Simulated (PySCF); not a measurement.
H$_{5}$ClGaNO$_{2}$, singlet, geometry from GFN2-xTB (such geometries of metal compounds can be far from the true shape).

Here is a job for PySCF.
```python
from pyscf import gto, scf, dft, solvent

mol = gto.M(
    atom='''
Ga   -0.20498620    0.02780058    0.09533582
Cl    1.73530240    0.70364888    0.52113486
O    -0.86459157   -1.26734205    1.08843750
H    -0.72949161   -1.34762690    2.02800577
O    -1.33734602    1.16785233   -0.62363647
H    -1.38574854    2.09253539   -0.39970606
N    -0.31057376   -1.21609165   -1.63814074
H    -1.31835456   -1.36742347   -1.60491071
H     0.15498207   -2.11694116   -1.56517248
H    -0.07743896   -0.77583380   -2.52434276
''',
    basis='6-31g',
    verbose=3,
)

mf = dft.RKS(mol)
mf.xc = 'b3lyp'
mf = mf.PCM()
mf.with_solvent.method = 'IEF-PCM'
mf.with_solvent.eps = 35.688
mf.kernel()
mf.analyze()
```

Question: What does this run give for the dipole moment, HOMO-LUMO gap, HOMO energy, number of basis functions?

Answer: 
```
Item                          Value
-------------------------  --------
dipole moment                3.84 D
HOMO-LUMO gap               7.51 eV
HOMO energy                -7.60 eV
number of basis functions        77
```

Question: Roughly what does it cost on one core?

Answer: very roughly 60 core-seconds.
